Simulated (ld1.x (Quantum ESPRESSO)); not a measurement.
## O: PAW pseudisation with PBE, non-relativistic reference atom.

Input for ld1.x (Quantum ESPRESSO) 7.5:

```
&input
   title='O', zed=8., rel=0, dft='PBE', iswitch=3,
   config='[He] 2s2 2p4',
   nld=2, rlderiv=2.20, eminld=-4.0, emaxld=5.0, deld=0.02
 /
 &inputp
   pseudotype=3, lpaw=.true., tm=.true., lloc=-1, rcloc=1.45,
   nlcc=.true., new_core_ps=.true., rcore=0.90,
   which_augfun='BESSEL', rmatch_augfun=0.55,
   file_pseudopw='O.UPF', file_wfcaegen='ae.wfc', file_wfcncgen='nc.wfc', file_beta='beta', file_chi='chi', file_wfcusgen='us.wfc'
 /
4
2S  1  0   2.00   0.00  0.75  0.90  0.0
2S  1  0   0.00  -0.30  0.75  0.90  0.0
2P  2  1   4.00   0.00  1.85  2.00  0.0
2P  2  1   0.00   0.20  1.85  2.00  0.0
 &test
   configts(1)='2s2 2p4'
 /
```

Command:

```bash
ld1.x < O.in > O.out
```

Resulting log (shortened: banner, matrices, multipoles, cross overlaps and the repeated all-electron block are left out):

```
Program LD1 v.7.5
     --------------------------- All-electron run ----------------------------

     O

     atomic number is  8.00
     dft =PBE   lsd =0 sic =0 latt =0  beta=0.20 tr2=1.0E-14
     Exchange-correlation= PBE
                           (   1   4   3   4   0   0   0)
     mesh =1095 r(mesh) =  99.04343 a.u. xmin = -7.00 dx = 0.01250
     1 Ry =  13.60569312 eV

     n l     nl                  e(Ry)          e(Ha)          e(eV)
     1 0     1S 1( 2.00)       -37.7973       -18.8987      -514.2589
     2 0     2S 1( 2.00)        -1.7577        -0.8788       -23.9147
     2 1     2P 1( 4.00)        -0.6643        -0.3321        -9.0378

     final scf error:  2.6E-15 reached in  35 iterations

     Etot =    -149.891029 Ry,     -74.945514 Ha,   -2039.371339 eV

     Ekin =     149.468684 Ry,      74.734342 Ha,    2033.625046 eV
     Encl =    -355.645076 Ry,    -177.822538 Ha,   -4838.797771 eV
     Eh   =      72.821016 Ry,      36.410508 Ha,     990.780400 eV
     Exc  =     -16.535652 Ry,      -8.267826 Ha,    -224.979012 eV

     normalization and overlap integrals

     s(1S/1S) =  1.000000  <r> =   0.1997  <r2> =    0.0539  r(max) =   0.1298
     s(2S/2S) =  1.000000  <r> =   1.1407  <r2> =    1.5839  r(max) =   0.8677
     s(2P/2P) =  1.000000  <r> =   1.2656  <r2> =    2.1371  r(max) =   0.8151

     ------------------------ End of All-electron run ------------------------

     --------------------- Generating PAW atomic setup --------------------

      Generating local potential from pseudized AE potential:
      Matching radius rcloc =   1.4500

      Local pseudo, rcloc= 1.449 Estimated cut-off energy=    11.78 Ry

      Computing core charge for nlcc:

       r > 0.90 : true rho core
      Core charge pseudized with two Bessel functions
      Integrated core pseudo-charge :   0.04
      Wfc-us  2S rcutus= 0.901  Estimated cut-off energy=    55.13 Ry
      Wfc-us  2S rcutus= 0.901  Estimated cut-off energy=    57.87 Ry
      Wfc-us  2P rcutus= 2.005  Estimated cut-off energy=    20.07 Ry
      Wfc-us  2P rcutus= 2.005  Estimated cut-off energy=    36.00 Ry

     Required augmentation: BESSEL   radius:    0.550000
     Suggested rho cutoff for augmentation: 178.02 Ry

     Estimated PAW energy =  -41.130283 Ryd

     ------------------- End of pseudopotential generation -------------------

     Computing logarithmic derivative in   2.20192
     Computing logarithmic derivative in   2.20192
     Computing the partial wave expansion
     R is outside the sphere for l=    0 j= 0.00
     R is outside the sphere for l=    0 j= 0.00
     R is outside the sphere for l=    1 j= 0.00
     R is outside the sphere for l=    1 j= 0.00

     ---------------------- Testing the pseudopotential ----------------------

     O

     atomic number is  8.00   valence charge is  6.00
     dft = SLA  PW   PBX  PBC   lsd =0 sic =0 latt =0  beta=0.20 tr2=1.0E-14
     mesh =1095 r(mesh) =  99.04343 xmin = -7.00 dx = 0.01250

     n l     nl             e AE (Ry)        e PS (Ry)    De AE-PS (Ry)
     1 0     2S   1( 2.00)       -1.75770       -1.75770        0.00000
     2 1     2P   1( 4.00)       -0.66426       -0.66426        0.00000

     eps = 8.2E-16  iter =  1

     Etot =    -149.891029 Ry,     -74.945514 Ha,   -2039.371339 eV
     Etotps =   -41.130283 Ry,     -20.565142 Ha,    -559.606015 eV

     Ekin =      33.158269 Ry,      16.579135 Ha,     451.141237 eV
     Encl =     -85.097643 Ry,     -42.548821 Ha,   -1157.812413 eV
     Ehrt =      27.344742 Ry,      13.672371 Ha,     372.044173 eV
     Ecxc =     -16.535652 Ry,      -8.267826 Ha,    -224.979012 eV
     (Ecc =      -0.029987 Ry,      -0.014994 Ha,      -0.407999 eV)

     ---------------------- End of pseudopotential test ----------------------
```

Generation and configuration tests took about 1.2 s on one core of a shared server CPU.

Transferability test of the new file with ld1.x, input:

```
&input
   title='O', zed=8., rel=0, dft='PBE', iswitch=2,
   config='[He] 2s2 2p4'
 /
 &test
   file_pseudo='O.UPF', nconf=8,
   configts(1)='2s2 2p4',
   configts(2)='2s2 2p3',
   configts(3)='2s2 2p2',
   configts(4)='2s2 2p1',
   configts(5)='2s2 2p3.5',
   configts(6)='2s2 2p0',
   configts(7)='2s0 2p6',
   configts(8)='2s1 2p5'
 /
```

```bash
ld1.x < O.test.in > O.test.out
```

Pseudopotential blocks of its output, shortened (energy terms left out; the distinct warnings before each block abridged to one line each):

```
     ---------------------- Testing the pseudopotential ----------------------

     n l     nl             e AE (Ry)        e PS (Ry)    De AE-PS (Ry)
     1 0     2S   1( 2.00)       -1.75770       -1.75770        0.00000
     2 1     2P   1( 4.00)       -0.66426       -0.66426        0.00000

     eps = 8.3E-16  iter =  1

     Etot =    -149.891029 Ry,     -74.945514 Ha,   -2039.371338 eV
     Etotps =   -41.130283 Ry,     -20.565142 Ha,    -559.606015 eV

     ---------------------- End of pseudopotential test ----------------------

          ---------------------- Testing the pseudopotential ----------------------

     n l     nl             e AE (Ry)        e PS (Ry)    De AE-PS (Ry)
     1 0     2S   1( 2.00)       -2.91142       -2.91204        0.00062
     2 1     2P   1( 3.00)       -1.79758       -1.79511       -0.00247

     eps = 2.7E-16  iter = 12

     Etot =    -148.682784 Ry,     -74.341392 Ha,   -2022.932328 eV
     Etotps =   -39.923021 Ry,     -19.961510 Ha,    -543.180370 eV
     dEtot_ae =       1.208245 Ry
     dEtot_ps =       1.207263 Ry,   Delta E=       0.000982 Ry

     ---------------------- End of pseudopotential test ----------------------

          Warning: n=2, l=1 expected 0 nodes, found 1
     ---------------------- Testing the pseudopotential ----------------------

     n l     nl             e AE (Ry)        e PS (Ry)    De AE-PS (Ry)
     1 0     2S   1( 2.00)       -4.28388       -4.28434        0.00046
     2 1     2P   1( 2.00)       -3.17856       -3.17223       -0.00632  !

     eps = 9.4E-16  iter = 14

     Etot =    -146.213707 Ry,     -73.106854 Ha,   -1989.338831 eV
     Etotps =   -37.458417 Ry,     -18.729209 Ha,    -509.647733 eV
     dEtot_ae =       3.677321 Ry
     dEtot_ps =       3.671866 Ry,   Delta E=       0.005455 Ry

     ---------------------- End of pseudopotential test ----------------------

          ---------------------- Testing the pseudopotential ----------------------

     n l     nl             e AE (Ry)        e PS (Ry)    De AE-PS (Ry)
     1 0     2S   1( 2.00)       -5.83702       -5.84058        0.00356
     2 1     2P   1( 1.00)       -4.77420       -4.77086       -0.00334

     eps = 7.4E-15  iter = 25

     Etot =    -142.254160 Ry,     -71.127080 Ha,   -1935.466440 eV
     Etotps =   -33.504546 Ry,     -16.752273 Ha,    -455.852572 eV
     dEtot_ae =       7.636869 Ry
     dEtot_ps =       7.625737 Ry,   Delta E=       0.011132 Ry

     ---------------------- End of pseudopotential test ----------------------

          ---------------------- Testing the pseudopotential ----------------------

     n l     nl             e AE (Ry)        e PS (Ry)    De AE-PS (Ry)
     1 0     2S   1( 2.00)       -2.30368       -2.30407        0.00038
     2 1     2P   1( 3.50)       -1.19694       -1.19604       -0.00090

     eps = 3.6E-15  iter = 14

     Etot =    -149.428747 Ry,     -74.714373 Ha,   -2033.081672 eV
     Etotps =   -40.668186 Ry,     -20.334093 Ha,    -553.318860 eV
     dEtot_ae =       0.462282 Ry
     dEtot_ps =       0.462097 Ry,   Delta E=       0.000185 Ry

     ---------------------- End of pseudopotential test ----------------------
```

The test run then stopped with an error in new_paw_hamiltonian: “negative rho”.
